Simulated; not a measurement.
Calculated with an electronic-structure code (gas phase, PBE0-D4/def2-TZVP geometries, no zero-point term in ΔE). CBS: MP2 limit from def2 TZ/QZ plus the TZ coupled-cluster correction, frozen cores. This one scheme is used for every species. DFT in def2-TZVPP. HSE06 is defined as in plane-wave codes. Each species was taken in one conformer, which may not be the lowest.

Reaction (ligand exchange at a B–N bond): `NBCl` + CH₃NH₂ → `CNBCl` + NH₃

Problem. Is it downhill or uphill in electronic energy at CCSD(T)/CBS, and by how much? (Estimate.)

Solution. Computed: Downhill: ΔE = -0.14 eV.

Problem. What do these levels give: revPBE-D4, r2SCANh-D4, BHLYP-D4, ωB97M-V, B2PLYP, HSE06, LC-ωPBE, MP2/def2-SVP, MP2/def2-TZVPP, SCS-MP2/def2-TZVPP, CCSD(T)/def2-TZVPP, HF/CBS(def2)? (Estimate.)

Solution. The program gave: revPBE-D4 -0.13, r2SCANh-D4 -0.12, BHLYP-D4 -0.11, ωB97M-V -0.11, B2PLYP -0.11, HSE06 -0.10, LC-ωPBE -0.09, MP2/def2-SVP -0.11, MP2/def2-TZVPP -0.14, SCS-MP2/def2-TZVPP -0.13, CCSD(T)/def2-TZVPP -0.13, HF/CBS(def2) -0.05 eV.

Largest T1 diagnostic among the species: 0.011.

Leaving LDA and LC-ωPBE aside and taking each functional with its dispersion term where it has one, the values spread over 0.02 eV, from revPBE-D4 to BHLYP-D4. LDA lies −0.03 eV from PBE without D4. In def2-TZVPP, CCSD(T) changes the Hartree–Fock value by −0.08 eV (the triples alone add −0.01 eV) and MP2 changes it by −0.09 eV.

Wall-clock times of runs on species here (4 to 9 atoms): LC-wPBE/def2-TZVPP single point, 0.75 s; PBE0-D4/def2-TZVPP single point (4 runs), 0.46 to 3.3 s each; B97M-V/def2-TZVPP single point (4 runs), 1.2 to 11 s each; PBE0-D4/def2-TZVP vibrational analysis (4 runs), 7.5 s to 2 min each. They ran on 2 threads of AMD EPYC 7R13 (where recorded). Some hosts were shared with other jobs. The program was a development build.
